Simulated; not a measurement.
The numbers below are computed, except where a source is named.
Excited configurations of Np II: one electron is placed in a higher orbital outside [Rn] 5f5. The ground configuration is [Rn] 5f4 6d1 7s1. Level of theory: scalar-relativistic Kohn-Sham, PBE, spin-polarised, spherical densities, finite nucleus; open shells are filled with parallel spins first (spin-orbit coupling, left out, can overturn this in heavy ions); Fermi nuclear charge, rms radius 5.7436 fm (a radial shooting solver on a logarithmic mesh with Libxc functionals). Excitation = E - E(ground); binding = E(ion) - E, where the ion is the core of charge +2; n* = 2/sqrt(2 binding) in atomic units, and the quantum defect is n - n*.

outer orbital,excitation (eV),binding (eV),quantum defect,eigenvalue (eV)
6d,0.054,9.985,3.665,-6.654
6f,6.428,3.612,2.118,-2.606
7s,-1.856,11.896,4.861,-9.233
7p,2.061,7.979,4.388,-6.092
7d,5.341,4.699,3.597,-3.599
7f,7.590,2.450,2.287,-1.865

The Delta-SCF ionisation energy is 10.040 eV (NIST Atomic Spectra Database: 11.5 eV, semi-empirical). Self-interaction in the functional shifts the binding energies and quantum defects, so they are the method's values and not measured ones. Open shells are spherical and high-spin; term and fine-structure splittings are not resolved. Spin-orbit splitting is averaged out at the scalar-relativistic level. A negative excitation energy means that this level of theory puts the configuration below the NIST ground configuration.

Run times: 8 timed runs behind this took 0.34 to 0.45 s of wall time each (median 0.38 s), on one thread (processor not recorded).
